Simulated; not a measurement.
The numbers below are computed, except where a source is named.
All-electron atom: At16+ in [Xe] 4f14 5d1. Level of theory: Dirac Kohn-Sham, PBE, spin-unpolarised, spherical densities, finite nucleus; open shells fill j = l - 1/2 first; Fermi nuclear charge, rms radius 5.5391 fm (a radial shooting solver on a logarithmic mesh with Libxc functionals).

Normalised radial functions P(r) = r R(r) (large component), r in bohr:

r,5p1/2
0.0009054,0.0149
0.001037,0.0170
0.001198,0.0196
0.001373,0.0225
0.001585,0.0260
0.001831,0.0302
0.002097,0.0349
0.002422,0.0407
0.002775,0.0472
0.003205,0.0553
0.003672,0.0644
0.00424,0.0758
0.004897,0.0892
0.00561,0.1041
0.006479,0.1224
0.007423,0.1425
0.008573,0.1667
0.009822,0.1925
0.01134,0.2228
0.0131,0.2554
0.01501,0.2875
0.01733,0.3212
0.01986,0.3503
0.02293,0.3749
0.02628,0.3880
0.03035,0.3859
0.03505,0.3612
0.04015,0.3117
0.04637,0.2274
0.05312,0.1167
0.06135,-0.0292
0.07029,-0.1836
0.08118,-0.3449
0.09375,-0.4757
0.1074,-0.5410
0.124,-0.5184
0.1421,-0.3935
0.1641,-0.1555
0.188,0.1380
0.2172,0.4581
0.2508,0.7027
0.2873,0.7883
0.3318,0.6734
0.3802,0.3705
0.4391,-0.0982
0.503,-0.5860
0.5809,-1.0326
0.6709,-1.3077
0.7686,-1.3645
0.8877,-1.2238
1.017,-0.9639
1.175,-0.6474
1.346,-0.3848
1.554,-0.1878
1.795,-0.0754
2.056,-0.0260
2.375,-0.0066
2.721,-0.0014
3.142,-0.0002
3.6,0.0000
4.157,0.0000

5p1/2: eigenvalue -436.27 eV, 3 radial nodes at r = 0.0597, 0.177, 0.427 bohr, <r> = 0.784 bohr, 90 % of the charge inside 1.11 bohr.

Time and hardware: the calculation behind this took 0.15 s on one thread (processor not recorded).
